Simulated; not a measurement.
The numbers below are computed, except where a source is named.
Question: All-electron atom: the protactinium ion Pa2+ in [Rn] 5f2 6d1. Level of theory: scalar-relativistic Kohn-Sham, PBE, spin-polarised, spherical densities, point nucleus; open shells are filled with parallel spins first (spin-orbit coupling, left out, can overturn this in heavy ions); hard spherical wall at 2 bohr (a radial shooting solver on a logarithmic mesh with Libxc functionals). Some entries of the table are withheld. Estimate them.

| orbital | occ. | eigenvalue (eV) | r(max) (bohr) |
|---|---|---|---|
| 1s down | 1 | -112988.9 | 0.008273 |
| 1s up | 1 | -112988.8 | 0.008273 |
| 2s up | 1 | -20986.31 | 0.04908 |
| 2s down | 1 | -20986.15 | 0.04908 |
| 2p up | 3 | -17477.31 | 0.04185 |
| 2p down | 3 | -17477.17 | 0.04185 |
| 3s up | 1 | -5233.431 | 0.1389 |
| 3s down | 1 | -5233.114 | 0.1389 |
| 3p up | 3 | -4257.238 | 0.1414 |
| 3p down | 3 | -4256.905 | 0.1414 |
| 3d up | 5 | -3398.695 | 0.1156 |
| 3d down | 5 | -3398.378 | 0.1156 |
| 4s up | 1 | -1281.722 | 0.3096 |
| 4s down | 1 | -1281.418 | 0.3096 |
| 4p up | 3 | -963.3225 | 0.3307 |
| 4p down | 3 | -963.0551 | 0.3307 |
| 4d up | 5 | -638.7770 | 0.3341 |
| 4d down | 5 | -638.4744 | 0.3341 |
| 4f up | 7 | -292.7860 | 0.2915 |
| 4f down | 7 | -292.3805 | 0.2916 |
| 5s up | 1 | -247.0574 | 0.6502 |
| 5s down | 1 | -245.8230 | 0.6497 |
| 5p up | 3 | -152.1328 | 0.7259 |
| 5p down | 3 | -150.6553 | 0.7252 |
| 5d up | 5 | -51.7338 | 0.8341 |
| 5d down | 5 | -50.0155 | 0.8330 |
| 6s up | 1 | 2.8178 | 1.309 |
| 6s down | 1 | 4.8392 | 1.308 |
| 6p up | 3 | 43.9079 | 1.401 |
| 5f up | 2 | 44.2050 | 1.082 |
| 6p down | 3 | 45.9410 | 1.400 |
| 5f down | 0 | 46.1654 | 1.079 |
| 6d up | 1 | 103.1014 | 1.487 |
| 6d down | 0 | 105.0731 | 1.486 |
| 6f up | 0 | 183.4694 | 1.564 |
| 6f down | 0 | 185.2969 | 1.564 |
| 7s up | 0 | (1) | 1.640 |
| 7s down | 0 | (2) | 1.640 |
| 7p up | 0 | (3) | 1.668 |
| 7p down | 0 | (4) | 1.669 |

Answer: 
(1) 7s up eigenvalue (eV): 213.2276
(2) 7s down eigenvalue (eV): 214.9383
(3) 7p up eigenvalue (eV): 268.8376
(4) 7p down eigenvalue (eV): 270.4777

Cost: the calculation behind this took 0.42 s on one thread (processor not recorded).
